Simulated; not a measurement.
Geometry (Å), basis cc-pV(Q+d)Z:
```xyz
3

Si     0.80197    -0.19760     0.60595
H      2.06331    -0.51011    -0.15629
Cl    -0.78182     0.19274    -0.48983
```

Output of a run of the program:

```
WARN dft: RAYON_NUM_THREADS=1 ignored (pool sized by the plan → 1); use --threads N
Functional definition: HF
integrals: 0.07 GiB planned
274 factors; integrals over basis functions are off by at most 6.4e0 eV
371 factors; integrals over basis functions are off by at most 7.5e-1 eV
mean field: 0.31 GiB planned
mean field evaluation 1: about -20372.1621 eV, gradient 1.9e1 eV
mean field evaluation 2: about -20374.0149 eV, gradient 1.0e1 eV
mean field evaluation 4: about -20374.5613 eV, gradient 7.9e-1 eV
mean field evaluation 8: about -20374.5769 eV, gradient 1.9e-6 eV
mean field -20374.57691226 eV, -748.7518911412 hartree, gradient 1.9e-6 eV, S^2 0.763619; 0 other end points of the search recorded, 0 dependent functions left out
10 core orbitals not correlated
reference -20374.57691226 eV, -748.7518911412 hartree; 6, 5 occupied and 142, 143 virtual orbitals, 371 factors
second order -7.71710119 eV of doubles, -0.00000000 eV of singles
Total energy: -20382.29401345 eV, -749.0354893791 hartree
```

### Question
Write an input that produces this run.

### Answer
One answer among several that fit: 
```yaml
crystal:
  periodic: [false, false, false]
  atoms:
    - {symbol: Si, position_ang: [0.80197483, -0.19760247, 0.60595417]}
    - {symbol: H, position_ang: [2.06331240, -0.51011346, -0.15628702]}
    - {symbol: Cl, position_ang: [-0.78182117, 0.19273812, -0.48982772]}
basis:
  gaussian:
    orbitals: cc-pV_Q+d_Z.json
    fitting: {mean_field: def2-universal-jkfit, correlation: cc-pVQZ-RIFIT.json}
total_charge: 1
magnetization: {spin_polarized: true, initial_magnetization: 1}
correlation: {method: mp2, electrons: outside_noble_gas}
``` A basis named .json is the Basis Set Exchange file of that set.

Keys are those of the program.
